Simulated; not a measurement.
Reactions of C$_{2}$H$_{6}$F$_{2}$SSi$_{2}$ (`C=C[SiH2]S[SiH](F)F`).

Program: an electronic-structure code. Geometries: PBE0-D4/def2-TZVP. ΔE: electronic, gas phase. CCSD(T)/CBS adds triple-zeta CCSD(T) − MP2 to the extrapolated MP2 energy (def2 sets, frozen cores). This one scheme is used for every species, atoms too. Open shells (•) are unrestricted, without spin–orbit coupling. Spin–orbit coupling would lower the free atoms: a little for C, F, S, Si. Elements past krypton have def2 core potentials. For Te outer-core shells are correlated without core-valence functions, so the limit isn't a true one: a few kJ/mol of doubt a bond, and 10 to 20 or more in all where bonds break to atoms. Each species was taken in one conformer, which may not be the lowest.

Problem. Order these by ΔE at CCSD(T)/CBS, lowest first. (An estimate is asked.)
A. `C=C[SiH2]S[SiH](F)F` → 2 C• + 2 F• + 6 H• + S• + 2 Si•
B. `C=C[SiH2]S[SiH](F)F` + NH₃ → `C=C[SiH2]N` + `F[SiH](F)S`
C. `C=C[SiH2]S[SiH](F)F` + H₂ → `F[SiH](F)S[SiH3]` + `C=C`
D. `C=C[SiH2]S[SiH](F)F` + `C[SiH2][TeH]` → `C=C[Te][SiH2]C` + `F[SiH](F)S[SiH3]`
E. `C=C[SiH2]S[SiH](F)F` + CH₃OH → `CO[SiH2]S[SiH](F)F` + `C=C`
F. `C=C[SiH2]S[SiH](F)F` + H–F → `F[SiH2]S[SiH](F)F` + `C=C`
G. `C=C[SiH2]S[SiH](F)F` + H₂ → `F[SiH2]F` + `C=C[SiH2]S`
H. `C=C[SiH2]S[SiH](F)F` + H₂S → `C=C[SiH2]S` + `F[SiH](F)S`

Solution. F (-29.6 kcal/mol), E (-21.6 kcal/mol), C (-2.2 kcal/mol), H (+2.6 kcal/mol), B (+6.3 kcal/mol), D (+9.5 kcal/mol), G (+13.0 kcal/mol), A (+1207.8 kcal/mol).

Largest T1 diagnostic: 0.012, for `F[SiH2]S[SiH](F)F`.

Wall times of runs on species here (2 to 13 atoms): PBE0-D4/def2-TZVP relaxation (16 runs), 0.15 to 64 s each on 2 to 4 threads, plus one NVIDIA H100 GPU for 3 of the runs; PBE0-D4/def2-TZVP vibrational analysis (13 runs), 0.15 s to 5.3 min each on 2 to 4 threads, plus one NVIDIA H100 GPU for one of the runs. They ran on various AMD EPYC and Arm Neoverse processors (where recorded). Some hosts and some GPUs were shared, and the program was a development build.
